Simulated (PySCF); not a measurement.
PySCF input file for Ge(Cl)3(SiH3) (Cl3GeH3Si), SMILES [SiH3][Ge]([Cl])([Cl])[Cl], PBE/def2-TZVP. The structure is a stationary point at B3LYP-D3(BJ)/def2-SVP.

```python
import numpy as np
from pyscf import gto, scf, dft, lo
from pyscf.data import radii
from pyscf.prop.polarizability import rks as pol

mol = gto.M(
    atom='''
    Si    0.00000001    0.00000001    2.37413630
    Ge   -0.00000000    0.00000000   -0.01556858
    Cl    1.74934651    1.00998568   -0.80790303
    Cl   -1.74934651    1.00998568   -0.80790301
    Cl   -0.00000000   -2.01997137   -0.80790300
    H     1.22784981   -0.70889940    2.82111338
    H    -1.22784977   -0.70889939    2.82111339
    H     0.00000001    1.41779883    2.82111338
    ''',
    basis='def2-TZVP',
    charge=0,
    spin=0,
    symmetry=True,
    max_memory=1600,
    verbose=4,
)
mf = dft.RKS(mol, xc='pbe').density_fit(auxbasis='def2-universal-jkfit')
mf.grids.level = 3
mf.conv_tol = 1e-10
mf.max_cycle = 100
mf.kernel()
mf.analyze()

# [left out here: the lines that compute and print the populations, bond orders and multipoles]
```

Program output:

```
[...]
MO #154 (A" #60), energy= 1.98081479683607 occ= 0
MO #155 (A' #95), energy= 1.99228233444409 occ= 0
MO #156 (A" #61), energy= 1.99228324279747 occ= 0
MO #157 (A' #96), energy= 1.99286391971626 occ= 0
MO #158 (A" #62), energy= 1.9928639845709 occ= 0
MO #159 (A" #63), energy= 1.99313626021257 occ= 0
MO #160 (A' #97), energy= 1.99763883415129 occ= 0
MO #161 (A" #64), energy= 2.01967053955379 occ= 0
MO #162 (A' #98), energy= 2.01967081093464 occ= 0
MO #163 (A" #65), energy= 2.0474266457131 occ= 0
MO #164 (A' #99), energy= 2.04742700176907 occ= 0
MO #165 (A' #100), energy= 2.09838733153866 occ= 0
MO #166 (A' #101), energy= 2.11386696868452 occ= 0
MO #167 (A" #66), energy= 2.1138720110845 occ= 0
MO #168 (A' #102), energy= 2.11626038266758 occ= 0
MO #169 (A' #103), energy= 2.15988642418356 occ= 0
MO #170 (A" #67), energy= 2.16447518718615 occ= 0
MO #171 (A' #104), energy= 2.16447568735398 occ= 0
MO #172 (A" #68), energy= 2.17531180180569 occ= 0
MO #173 (A' #105), energy= 2.17531208927054 occ= 0
MO #174 (A" #69), energy= 2.1773793290853 occ= 0
MO #175 (A' #106), energy= 2.20873327020086 occ= 0
MO #176 (A' #107), energy= 2.22524776923761 occ= 0
MO #177 (A' #108), energy= 2.23150483518568 occ= 0
MO #178 (A" #70), energy= 2.23150519286164 occ= 0
MO #179 (A" #71), energy= 2.27676437954202 occ= 0
MO #180 (A' #109), energy= 2.2767649837574 occ= 0
MO #181 (A" #72), energy= 2.33895912238093 occ= 0
MO #182 (A' #110), energy= 2.33895942392885 occ= 0
MO #183 (A" #73), energy= 2.37088161228691 occ= 0
MO #184 (A' #111), energy= 2.44851536571166 occ= 0
MO #185 (A' #112), energy= 2.52308661572262 occ= 0
MO #186 (A" #74), energy= 2.64048732106396 occ= 0
MO #187 (A' #113), energy= 2.64048751069613 occ= 0
MO #188 (A" #75), energy= 2.74800704549183 occ= 0
MO #189 (A' #114), energy= 2.74800778305578 occ= 0
MO #190 (A" #76), energy= 2.75702450668275 occ= 0
MO #191 (A' #115), energy= 2.7570270903778 occ= 0
MO #192 (A' #116), energy= 2.80140711624449 occ= 0
MO #193 (A' #117), energy= 2.82919841887474 occ= 0
MO #194 (A" #77), energy= 2.82919863219123 occ= 0
MO #195 (A' #118), energy= 4.24765596513939 occ= 0
MO #196 (A" #78), energy= 4.53799715442785 occ= 0
MO #197 (A' #119), energy= 4.53799930983082 occ= 0
MO #198 (A' #120), energy= 5.35719622192039 occ= 0
MO #199 (A" #79), energy= 6.01696221567296 occ= 0
MO #200 (A' #121), energy= 6.01696224292478 occ= 0
MO #201 (A' #122), energy= 6.18392786830137 occ= 0
MO #202 (A' #123), energy= 10.3472095110774 occ= 0
MO #203 (A" #80), energy= 10.5193478576192 occ= 0
MO #204 (A' #124), energy= 10.5193533953693 occ= 0
MO #205 (A" #81), energy= 10.527297373116 occ= 0
MO #206 (A' #125), energy= 10.5305788444339 occ= 0
MO #207 (A" #82), energy= 10.5305901816843 occ= 0
MO #208 (A' #126), energy= 10.5339834170575 occ= 0
MO #209 (A' #127), energy= 10.7683883398879 occ= 0
MO #210 (A" #83), energy= 10.8152333496097 occ= 0
MO #211 (A' #128), energy= 10.8152356058677 occ= 0
MO #212 (A' #129), energy= 24.901912941114 occ= 0
MO #213 (A" #84), energy= 24.9132290568173 occ= 0
MO #214 (A' #130), energy= 24.9132290790229 occ= 0
 ** Mulliken pop on meta-lowdin orthogonal AOs  **
 ** Mulliken pop  **
pop of  0 Si 1s           1.99998
pop of  0 Si 2s           1.99955
pop of  0 Si 3s           1.14047
pop of  0 Si 4s           0.00385
pop of  0 Si 5s           0.00025
pop of  0 Si 2px          1.99979
pop of  0 Si 2py          1.99979
pop of  0 Si 2pz          1.99977
pop of  0 Si 3px          0.87743
pop of  0 Si 3py          0.87743
pop of  0 Si 3pz          0.81000
pop of  0 Si 4px          0.01084
pop of  0 Si 4py          0.01084
pop of  0 Si 4pz          0.00894
pop of  0 Si 5px          0.00031
pop of  0 Si 5py          0.00031
pop of  0 Si 5pz          0.00030
pop of  0 Si 6px          0.00007
pop of  0 Si 6py          0.00007
pop of  0 Si 6pz          0.00003
pop of  0 Si 3dxy         0.00608
pop of  0 Si 3dyz         0.00129
pop of  0 Si 3dz^2        0.01043
pop of  0 Si 3dxz         0.00129
pop of  0 Si 3dx2-y2      0.00608
pop of  0 Si 4dxy         0.00118
pop of  0 Si 4dyz         0.00142
pop of  0 Si 4dz^2        0.00079
pop of  0 Si 4dxz         0.00142
pop of  0 Si 4dx2-y2      0.00118
pop of  0 Si 4f-3         0.00104
pop of  0 Si 4f-2         0.00010
pop of  0 Si 4f-1         0.00014
pop of  0 Si 4f+0         0.00136
pop of  0 Si 4f+1         0.00014
pop of  0 Si 4f+2         0.00010
pop of  0 Si 4f+3         0.00000
pop of  1 Ge 1s           1.99998
pop of  1 Ge 2s           1.99965
pop of  1 Ge 3s           1.99892
pop of  1 Ge 4s           1.21475
pop of  1 Ge 5s           0.00688
pop of  1 Ge 6s           0.00116
pop of  1 Ge 2px          1.99995
pop of  1 Ge 2py          1.99995
pop of  1 Ge 2pz          1.99995
pop of  1 Ge 3px          1.99977
pop of  1 Ge 3py          1.99977
pop of  1 Ge 3pz          1.99979
pop of  1 Ge 4px          0.60286
pop of  1 Ge 4py          0.60286
pop of  1 Ge 4pz          0.81505
pop of  1 Ge 5px          0.01274
pop of  1 Ge 5py          0.01274
pop of  1 Ge 5pz          0.01098
pop of  1 Ge 6px          0.00033
pop of  1 Ge 6py          0.00033
pop of  1 Ge 6pz          0.00039
pop of  1 Ge 3dxy         1.99912
pop of  1 Ge 3dyz         1.99908
pop of  1 Ge 3dz^2        1.99908
pop of  1 Ge 3dxz         1.99908
pop of  1 Ge 3dx2-y2      1.99912
pop of  1 Ge 4dxy         0.00615
pop of  1 Ge 4dyz         0.00373
pop of  1 Ge 4dz^2        0.00629
pop of  1 Ge 4dxz         0.00373
pop of  1 Ge 4dx2-y2      0.00615
pop of  1 Ge 5dxy         0.00279
pop of  1 Ge 5dyz         0.00189
pop of  1 Ge 5dz^2        0.00318
pop of  1 Ge 5dxz         0.00189
pop of  1 Ge 5dx2-y2      0.00279
pop of  1 Ge 6dxy         0.00071
pop of  1 Ge 6dyz         0.00094
pop of  1 Ge 6dz^2        0.00059
pop of  1 Ge 6dxz         0.00094
pop of  1 Ge 6dx2-y2      0.00071
pop of  1 Ge 4f-3         0.00147
pop of  1 Ge 4f-2         0.00057
pop of  1 Ge 4f-1         0.00066
pop of  1 Ge 4f+0         0.00165
pop of  1 Ge 4f+1         0.00066
pop of  1 Ge 4f+2         0.00057
pop of  1 Ge 4f+3         0.00152
pop of  2 Cl 1s           1.99999
pop of  2 Cl 2s           1.99963
pop of  2 Cl 3s           1.88824
pop of  2 Cl 4s           0.00167
pop of  2 Cl 5s           0.00021
pop of  2 Cl 2px          1.99988
pop of  2 Cl 2py          1.99989
pop of  2 Cl 2pz          1.99989
pop of  2 Cl 3px          1.64122
pop of  2 Cl 3py          1.82927
pop of  2 Cl 3pz          1.87854
pop of  2 Cl 4px          0.00179
pop of  2 Cl 4py          0.00139
pop of  2 Cl 4pz          0.00200
pop of  2 Cl 5px          0.00024
pop of  2 Cl 5py          0.00017
pop of  2 Cl 5pz          0.00015
pop of  2 Cl 6px          0.00008
pop of  2 Cl 6py          0.00011
pop of  2 Cl 6pz          0.00016
pop of  2 Cl 3dxy         0.00462
pop of  2 Cl 3dyz         0.00155
pop of  2 Cl 3dz^2        0.00200
pop of  2 Cl 3dxz         0.00352
pop of  2 Cl 3dx2-y2      0.00329
pop of  2 Cl 4dxy         0.00024
pop of  2 Cl 4dyz         0.00012
pop of  2 Cl 4dz^2        0.00016
pop of  2 Cl 4dxz         0.00024
pop of  2 Cl 4dx2-y2      0.00026
pop of  2 Cl 4f-3         0.00028
pop of  2 Cl 4f-2         0.00022
pop of  2 Cl 4f-1         0.00005
pop of  2 Cl 4f+0         0.00011
pop of  2 Cl 4f+1         0.00015
pop of  2 Cl 4f+2         0.00013
pop of  2 Cl 4f+3         0.00019
pop of  3 Cl 1s           1.99999
pop of  3 Cl 2s           1.99963
pop of  3 Cl 3s           1.88824
pop of  3 Cl 4s           0.00167
pop of  3 Cl 5s           0.00021
pop of  3 Cl 2px          1.99988
pop of  3 Cl 2py          1.99989
pop of  3 Cl 2pz          1.99989
pop of  3 Cl 3px          1.64122
pop of  3 Cl 3py          1.82927
pop of  3 Cl 3pz          1.87854
pop of  3 Cl 4px          0.00179
pop of  3 Cl 4py          0.00139
pop of  3 Cl 4pz          0.00200
pop of  3 Cl 5px          0.00024
pop of  3 Cl 5py          0.00017
pop of  3 Cl 5pz          0.00015
pop of  3 Cl 6px          0.00008
pop of  3 Cl 6py          0.00011
pop of  3 Cl 6pz          0.00016
pop of  3 Cl 3dxy         0.00462
pop of  3 Cl 3dyz         0.00155
pop of  3 Cl 3dz^2        0.00200
pop of  3 Cl 3dxz         0.00352
pop of  3 Cl 3dx2-y2      0.00329
pop of  3 Cl 4dxy         0.00024
pop of  3 Cl 4dyz         0.00012
pop of  3 Cl 4dz^2        0.00016
pop of  3 Cl 4dxz         0.00024
pop of  3 Cl 4dx2-y2      0.00026
pop of  3 Cl 4f-3         0.00028
pop of  3 Cl 4f-2         0.00022
pop of  3 Cl 4f-1         0.00005
pop of  3 Cl 4f+0         0.00011
pop of  3 Cl 4f+1         0.00015
pop of  3 Cl 4f+2         0.00013
pop of  3 Cl 4f+3         0.00019
pop of  4 Cl 1s           1.99999
pop of  4 Cl 2s           1.99963
pop of  4 Cl 3s           1.88824
pop of  4 Cl 4s           0.00167
pop of  4 Cl 5s           0.00021
pop of  4 Cl 2px          1.99989
pop of  4 Cl 2py          1.99987
pop of  4 Cl 2pz          1.99989
pop of  4 Cl 3px          1.92329
pop of  4 Cl 3py          1.54720
pop of  4 Cl 3pz          1.87854
pop of  4 Cl 4px          0.00119
pop of  4 Cl 4py          0.00199
pop of  4 Cl 4pz          0.00200
pop of  4 Cl 5px          0.00013
pop of  4 Cl 5py          0.00028
pop of  4 Cl 5pz          0.00015
pop of  4 Cl 6px          0.00012
pop of  4 Cl 6py          0.00007
pop of  4 Cl 6pz          0.00016
pop of  4 Cl 3dxy         0.00262
pop of  4 Cl 3dyz         0.00450
pop of  4 Cl 3dz^2        0.00200
pop of  4 Cl 3dxz         0.00056
pop of  4 Cl 3dx2-y2      0.00529
pop of  4 Cl 4dxy         0.00027
pop of  4 Cl 4dyz         0.00030
pop of  4 Cl 4dz^2        0.00016
pop of  4 Cl 4dxz         0.00006
pop of  4 Cl 4dx2-y2      0.00023
pop of  4 Cl 4f-3         0.00028
pop of  4 Cl 4f-2         0.00008
pop of  4 Cl 4f-1         0.00020
pop of  4 Cl 4f+0         0.00011
pop of  4 Cl 4f+1         0.00000
pop of  4 Cl 4f+2         0.00027
pop of  4 Cl 4f+3         0.00019
pop of  5 H 1s            1.03083
pop of  5 H 2s            0.00425
pop of  5 H 3s            0.00049
pop of  5 H 2px           0.00234
pop of  5 H 2py           0.00079
pop of  5 H 2pz           0.00032
pop of  6 H 1s            1.03083
pop of  6 H 2s            0.00425
pop of  6 H 3s            0.00049
pop of  6 H 2px           0.00234
pop of  6 H 2py           0.00079
pop of  6 H 2pz           0.00032
pop of  7 H 1s            1.03083
pop of  7 H 2s            0.00425
pop of  7 H 3s            0.00049
pop of  7 H 2px           0.00002
pop of  7 H 2py           0.00312
pop of  7 H 2pz           0.00032
 [note: PySCF takes these on meta-Lowdin orbitals]
 ** Mulliken atomic charges  **
charge of    0Si =      0.22596
charge of    1Ge =      0.67614
charge of    2Cl =     -0.26166
charge of    3Cl =     -0.26166
charge of    4Cl =     -0.26166
charge of    5H =     -0.03904
charge of    6H =     -0.03904
charge of    7H =     -0.03904
Dipole moment(X, Y, Z, Debye):  0.00001, -0.00001,  2.83429
Mulliken charges [ 0.0408  0.6749 -0.2563 -0.2563 -0.2563  0.0177  0.0177  0.0177] spin [0. 0. 0. 0. 0. 0. 0. 0.]
lowdin charges [ 0.1091 -0.4462  0.1249  0.1249  0.1249 -0.0126 -0.0126 -0.0126] spin [0. 0. 0. 0. 0. 0. 0. 0.]
meta_lowdin charges [ 0.226   0.6761 -0.2617 -0.2617 -0.2617 -0.039  -0.039  -0.039 ] spin [0. 0. 0. 0. 0. 0. 0. 0.]
IAO charges [ 0.311   0.7007 -0.2701 -0.2701 -0.2701 -0.0671 -0.0671 -0.0671] spin [0. 0. 0. 0. 0. 0. 0. 0.]
bond order Si1-Ge2: Mayer 0.840, Wiberg (Lowdin) 1.112
bond order Ge2-Cl3: Mayer 1.019, Wiberg (Lowdin) 1.679
bond order Ge2-Cl4: Mayer 1.019, Wiberg (Lowdin) 1.679
bond order Ge2-Cl5: Mayer 1.019, Wiberg (Lowdin) 1.679
bond order Si1-H6: Mayer 0.929, Wiberg (Lowdin) 0.952
bond order Si1-H7: Mayer 0.929, Wiberg (Lowdin) 0.952
bond order Si1-H8: Mayer 0.929, Wiberg (Lowdin) 0.952
dipole / D [ 0.     -0.      2.8343] traceless quadrupole (Buckingham) / D A [[-3.0438 -0.      0.    ]
 [-0.     -3.0438 -0.    ]
 [ 0.     -0.      6.0875]]
ESP charges [ 0.1295  0.0453 -0.073  -0.073  -0.0737  0.0147  0.0147  0.0155]
Isotropic polarizability 98.7217232883
Polarizability anisotropy 9.91074244008
```

The run converged.
